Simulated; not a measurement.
Th III, configuration [Rn] 6d2 (not the ground configuration).

All-electron calculation, Dirac Kohn-Sham, PBE, spin-unpolarised, spherical densities, finite nucleus; open shells are shared between the two j in proportion to 2j + 1; Fermi nuclear charge, rms radius 5.7848 fm. Program: a radial shooting solver on a logarithmic mesh with Libxc functionals.

Energy parts (eV):
part                       energy
total                  -721684.52
kinetic                 872696.17
electron-nucleus      -1850904.13
Hartree                 269012.87
exchange-correlation    -12489.44

Orbitals (lengths in bohr, moments of r in powers of bohr; <r^-3> diverges for s and p1/2; r(90%) holds 90 % of the orbital's charge):
[
 {"orbital": "1s1/2", "occ.": "2", "eigenvalue (eV)": "-109677.3", "<r^-3>": "-", "<r^4>": "2.205e-07", "<1/r>": "117.8", "r(90%)": "0.0261"},
 {"orbital": "2s1/2", "occ.": "2", "eigenvalue (eV)": "-20328.15", "<r^-3>": "-", "<r^4>": "0.00003025", "<1/r>": "29.65", "r(90%)": "0.0924"},
 {"orbital": "2p1/2", "occ.": "2", "eigenvalue (eV)": "-19606.16", "<r^-3>": "-", "<r^4>": "0.00001738", "<1/r>": "29.63", "r(90%)": "0.0801"},
 {"orbital": "2p3/2", "occ.": "4", "eigenvalue (eV)": "-16173.60", "<r^-3>": "32620", "<r^4>": "0.00003171", "<1/r>": "22.22", "r(90%)": "0.0933"},
 {"orbital": "3s1/2", "occ.": "2", "eigenvalue (eV)": "-5103.626", "<r^-3>": "-", "<r^4>": "0.001078", "<1/r>": "10.82", "r(90%)": "0.225"},
 {"orbital": "3p1/2", "occ.": "2", "eigenvalue (eV)": "-4771.561", "<r^-3>": "-", "<r^4>": "0.0009164", "<1/r>": "10.73", "r(90%)": "0.216"},
 {"orbital": "3p3/2", "occ.": "4", "eigenvalue (eV)": "-3985.427", "<r^-3>": "8014", "<r^4>": "0.001421", "<1/r>": "8.776", "r(90%)": "0.241"},
 {"orbital": "3d3/2", "occ.": "4", "eigenvalue (eV)": "-3448.543", "<r^-3>": "1422", "<r^4>": "0.0009056", "<1/r>": "8.678", "r(90%)": "0.216"},
 {"orbital": "3d5/2", "occ.": "6", "eigenvalue (eV)": "-3287.186", "<r^-3>": "1108", "<r^4>": "0.001028", "<1/r>": "8.274", "r(90%)": "0.223"},
 {"orbital": "4s1/2", "occ.": "2", "eigenvalue (eV)": "-1292.514", "<r^-3>": "-", "<r^4>": "0.02218", "<1/r>": "4.631", "r(90%)": "0.475"},
 {"orbital": "4p1/2", "occ.": "2", "eigenvalue (eV)": "-1143.166", "<r^-3>": "-", "<r^4>": "0.02270", "<1/r>": "4.524", "r(90%)": "0.479"},
 {"orbital": "4p3/2", "occ.": "4", "eigenvalue (eV)": "-940.5713", "<r^-3>": "2086", "<r^4>": "0.03397", "<1/r>": "3.851", "r(90%)": "0.529"},
 {"orbital": "4d3/2", "occ.": "4", "eigenvalue (eV)": "-699.6469", "<r^-3>": "345.1", "<r^4>": "0.03627", "<1/r>": "3.668", "r(90%)": "0.540"},
 {"orbital": "4d5/2", "occ.": "6", "eigenvalue (eV)": "-662.1635", "<r^-3>": "262.0", "<r^4>": "0.04061", "<1/r>": "3.526", "r(90%)": "0.556"},
 {"orbital": "4f5/2", "occ.": "6", "eigenvalue (eV)": "-346.1966", "<r^-3>": "63.48", "<r^4>": "0.04569", "<1/r>": "3.248", "r(90%)": "0.572"},
 {"orbital": "4f7/2", "occ.": "8", "eigenvalue (eV)": "-336.6410", "<r^-3>": "59.57", "<r^4>": "0.04831", "<1/r>": "3.195", "r(90%)": "0.580"},
 {"orbital": "5s1/2", "occ.": "2", "eigenvalue (eV)": "-294.5226", "<r^-3>": "-", "<r^4>": "0.4177", "<1/r>": "2.035", "r(90%)": "0.987"},
 {"orbital": "5p1/2", "occ.": "2", "eigenvalue (eV)": "-237.5585", "<r^-3>": "-", "<r^4>": "0.5089", "<1/r>": "1.923", "r(90%)": "1.04"},
 {"orbital": "5p3/2", "occ.": "4", "eigenvalue (eV)": "-191.1539", "<r^-3>": "476.1", "<r^4>": "0.7674", "<1/r>": "1.678", "r(90%)": "1.15"},
 {"orbital": "5d3/2", "occ.": "4", "eigenvalue (eV)": "-107.4462", "<r^-3>": "64.05", "<r^4>": "1.361", "<1/r>": "1.453", "r(90%)": "1.33"},
 {"orbital": "5d5/2", "occ.": "6", "eigenvalue (eV)": "-100.6085", "<r^-3>": "48.01", "<r^4>": "1.541", "<1/r>": "1.402", "r(90%)": "1.37"},
 {"orbital": "6s1/2", "occ.": "2", "eigenvalue (eV)": "-58.4345", "<r^-3>": "-", "<r^4>": "9.900", "<1/r>": "0.8637", "r(90%)": "2.18"},
 {"orbital": "6p1/2", "occ.": "2", "eigenvalue (eV)": "-41.9863", "<r^-3>": "-", "<r^4>": "15.82", "<1/r>": "0.7666", "r(90%)": "2.45"},
 {"orbital": "6p3/2", "occ.": "4", "eigenvalue (eV)": "-34.0912", "<r^-3>": "78.85", "<r^4>": "25.36", "<1/r>": "0.6688", "r(90%)": "2.76"},
 {"orbital": "6d3/2", "occ.": "0.8", "eigenvalue (eV)": "-15.2679", "<r^-3>": "6.405", "<r^4>": "109.8", "<1/r>": "0.4703", "r(90%)": "4.01"},
 {"orbital": "6d5/2", "occ.": "1.2", "eigenvalue (eV)": "-14.5935", "<r^-3>": "4.726", "<r^4>": "126.1", "<1/r>": "0.4528", "r(90%)": "4.15"}
]

The highest occupied level is 6d5/2 at -14.593 eV. Summed over all electrons, <r^2> = 66.34 bohr^2, which gives a Langevin (diamagnetic) susceptibility term of -52.5 x 10^-6 cm^3/mol. The electron density at the nucleus is 5.216e+06 e/bohr^3.

Time and hardware: the calculation behind this took 0.19 s of wall time on one thread (processor not recorded).
